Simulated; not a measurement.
Problem. Fr LXXIV, 14 electrons, occupied as [Ne] 3s2 3p2. Method: non-relativistic Kohn-Sham, TPSS, spin-polarised, spherical densities, point nucleus; open shells are filled with parallel spins first (spin-orbit coupling, left out, can overturn this in heavy ions); meta-GGA in the generalised Kohn-Sham scheme; relativity is left out, which matters for an element this heavy; computed with a radial shooting solver on a logarithmic mesh with Libxc functionals. Some entries of the table are withheld. Estimate them.

| orbital | occ. | eigenvalue (eV) | <1/r> (bohr^-1) | <r> (bohr) |
|---|---|---|---|---|
| 1s up | 1 | -95953.77 | 86.48 | 0.01738 |
| 1s down | 1 | -95944.84 | 86.49 | 0.01738 |
| 2s up | 1 | -21486.02 | 20.73 | 0.07197 |
| 2s down | 1 | -21480.48 | 20.73 | 0.07195 |
| 2p up | 3 | -21036.10 | 20.71 | 0.06070 |
| 2p down | 3 | -21027.00 | 20.71 | 0.06070 |
| 3s up | 1 | -9008.437 | 8.836 | 0.1678 |
| 3s down | 1 | -8974.063 | 8.819 | 0.1680 |
| 3p up | 2 | -8836.917 | 8.786 | 0.1579 |
| 3p down | 0 | -8802.237 | 8.780 | 0.1580 |
| 3d up | 0 | -8579.633 | 8.673 | 0.1352 |
| 3d down | 0 | -8552.958 | 8.685 | 0.1350 |
| 4s up | 0 | -4910.057 | (1) | 0.3054 |
| 4s down | 0 | -4899.254 | (2) | 0.3057 |

Solution. 
(1) 4s up <1/r> (bohr^-1): 4.847
(2) 4s down <1/r> (bohr^-1): 4.844

Run time: the run behind this took 0.08 s on one thread (processor not recorded).
